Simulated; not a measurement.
Rf II, configuration [Rn] 5f14 6d1 7s2 (the NIST ground configuration).

Calculated with a radial shooting solver on a logarithmic mesh with Libxc functionals: scalar-relativistic Kohn-Sham, LDA (Slater exchange, Perdew-Wang correlation), spin-polarised, spherical densities, point nucleus; open shells are filled with parallel spins first (spin-orbit coupling, left out, can overturn this in heavy ions).

Energy parts (hartree):
total: -38506.0676
kinetic: 48565.9831
electron-nucleus: -100499.9924
Hartree: 14002.9289
exchange-correlation: -574.9872

Orbitals (lengths in bohr, moments of r in powers of bohr; r(max) is where P^2 peaks):
[
 {"orbital": "1s up", "occ.": "1", "eigenvalue (hartree)": "-5814.099", "<r^4>": "9.752e-08", "r(max)": "0.006315", "<1/r>": "158.2"},
 {"orbital": "1s down", "occ.": "1", "eigenvalue (hartree)": "-5814.099", "<r^4>": "9.752e-08", "r(max)": "0.006315", "<1/r>": "158.2"},
 {"orbital": "2s up", "occ.": "1", "eigenvalue (hartree)": "-1142.786", "<r^4>": "0.00001250", "r(max)": "0.03935", "<1/r>": "37.26"},
 {"orbital": "2s down", "occ.": "1", "eigenvalue (hartree)": "-1142.785", "<r^4>": "0.00001250", "r(max)": "0.03935", "<1/r>": "37.26"},
 {"orbital": "2p up", "occ.": "3", "eigenvalue (hartree)": "-897.1266", "<r^4>": "0.00001339", "r(max)": "0.03522", "<1/r>": "28.35"},
 {"orbital": "2p down", "occ.": "3", "eigenvalue (hartree)": "-897.1261", "<r^4>": "0.00001339", "r(max)": "0.03522", "<1/r>": "28.35"},
 {"orbital": "3s up", "occ.": "1", "eigenvalue (hartree)": "-299.5931", "<r^4>": "0.0004414", "r(max)": "0.1127", "<1/r>": "13.48"},
 {"orbital": "3s down", "occ.": "1", "eigenvalue (hartree)": "-299.5930", "<r^4>": "0.0004414", "r(max)": "0.1127", "<1/r>": "13.48"},
 {"orbital": "3p up", "occ.": "3", "eigenvalue (hartree)": "-233.3362", "<r^4>": "0.0005956", "r(max)": "0.1191", "<1/r>": "11.04"},
 {"orbital": "3p down", "occ.": "3", "eigenvalue (hartree)": "-233.3361", "<r^4>": "0.0005956", "r(max)": "0.1191", "<1/r>": "11.04"},
 {"orbital": "3d up", "occ.": "5", "eigenvalue (hartree)": "-187.3141", "<r^4>": "0.0004701", "r(max)": "0.09804", "<1/r>": "10.07"},
 {"orbital": "3d down", "occ.": "5", "eigenvalue (hartree)": "-187.3138", "<r^4>": "0.0004701", "r(max)": "0.09804", "<1/r>": "10.07"},
 {"orbital": "4s up", "occ.": "1", "eigenvalue (hartree)": "-81.84528", "<r^4>": "0.008435", "r(max)": "0.2498", "<1/r>": "5.903"},
 {"orbital": "4s down", "occ.": "1", "eigenvalue (hartree)": "-81.84487", "<r^4>": "0.008435", "r(max)": "0.2498", "<1/r>": "5.903"},
 {"orbital": "4p up", "occ.": "3", "eigenvalue (hartree)": "-60.36807", "<r^4>": "0.01279", "r(max)": "0.2741", "<1/r>": "4.960"},
 {"orbital": "4p down", "occ.": "3", "eigenvalue (hartree)": "-60.36766", "<r^4>": "0.01279", "r(max)": "0.2741", "<1/r>": "4.960"},
 {"orbital": "4d up", "occ.": "5", "eigenvalue (hartree)": "-42.83995", "<r^4>": "0.01560", "r(max)": "0.2765", "<1/r>": "4.464"},
 {"orbital": "4d down", "occ.": "5", "eigenvalue (hartree)": "-42.83947", "<r^4>": "0.01560", "r(max)": "0.2765", "<1/r>": "4.464"},
 {"orbital": "4f up", "occ.": "7", "eigenvalue (hartree)": "-25.56470", "<r^4>": "0.01514", "r(max)": "0.2348", "<1/r>": "4.122"},
 {"orbital": "4f down", "occ.": "7", "eigenvalue (hartree)": "-25.56427", "<r^4>": "0.01514", "r(max)": "0.2348", "<1/r>": "4.122"},
 {"orbital": "5s up", "occ.": "1", "eigenvalue (hartree)": "-19.65518", "<r^4>": "0.1311", "r(max)": "0.5037", "<1/r>": "2.760"},
 {"orbital": "5s down", "occ.": "1", "eigenvalue (hartree)": "-19.65431", "<r^4>": "0.1311", "r(max)": "0.5037", "<1/r>": "2.760"},
 {"orbital": "5p up", "occ.": "3", "eigenvalue (hartree)": "-12.66654", "<r^4>": "0.2311", "r(max)": "0.5694", "<1/r>": "2.306"},
 {"orbital": "5p down", "occ.": "3", "eigenvalue (hartree)": "-12.66577", "<r^4>": "0.2310", "r(max)": "0.5694", "<1/r>": "2.306"},
 {"orbital": "5d up", "occ.": "5", "eigenvalue (hartree)": "-6.53371", "<r^4>": "0.4323", "r(max)": "0.6318", "<1/r>": "1.944"},
 {"orbital": "5d down", "occ.": "5", "eigenvalue (hartree)": "-6.53280", "<r^4>": "0.4319", "r(max)": "0.6318", "<1/r>": "1.944"},
 {"orbital": "5f up", "occ.": "7", "eigenvalue (hartree)": "-0.95737", "<r^4>": "2.309", "r(max)": "0.7423", "<1/r>": "1.406"},
 {"orbital": "5f down", "occ.": "7", "eigenvalue (hartree)": "-0.95352", "<r^4>": "2.266", "r(max)": "0.7420", "<1/r>": "1.409"},
 {"orbital": "6s up", "occ.": "1", "eigenvalue (hartree)": "-3.17883", "<r^4>": "3.004", "r(max)": "1.043", "<1/r>": "1.177"},
 {"orbital": "6s down", "occ.": "1", "eigenvalue (hartree)": "-3.17234", "<r^4>": "2.985", "r(max)": "1.042", "<1/r>": "1.178"},
 {"orbital": "6p up", "occ.": "3", "eigenvalue (hartree)": "-1.54886", "<r^4>": "8.599", "r(max)": "1.281", "<1/r>": "0.8905"},
 {"orbital": "6p down", "occ.": "3", "eigenvalue (hartree)": "-1.53598", "<r^4>": "8.510", "r(max)": "1.279", "<1/r>": "0.8932"},
 {"orbital": "6d up", "occ.": "1", "eigenvalue (hartree)": "-0.36353", "<r^4>": "85.60", "r(max)": "1.884", "<1/r>": "0.5257"},
 {"orbital": "6d down", "occ.": "0", "eigenvalue (hartree)": "-0.34505", "<r^4>": "90.68", "r(max)": "1.879", "<1/r>": "0.5234"},
 {"orbital": "7s up", "occ.": "1", "eigenvalue (hartree)": "-0.47786", "<r^4>": "149.1", "r(max)": "2.623", "<1/r>": "0.4189"},
 {"orbital": "7s down", "occ.": "1", "eigenvalue (hartree)": "-0.46073", "<r^4>": "156.3", "r(max)": "2.634", "<1/r>": "0.4148"}
]

The highest occupied level is 6d up at -9.892 eV. For comparison, the ionisation energy in NIST's Atomic Spectra Database is 14.35 eV (theoretical). In exact Kohn-Sham theory the highest level is minus the ionisation energy, but local and semilocal functionals leave it too shallow, through self-interaction and a potential that decays too fast; potentials with the right tail come closer.

The calculation behind this took 0.53 s of wall time on one thread (processor not recorded).
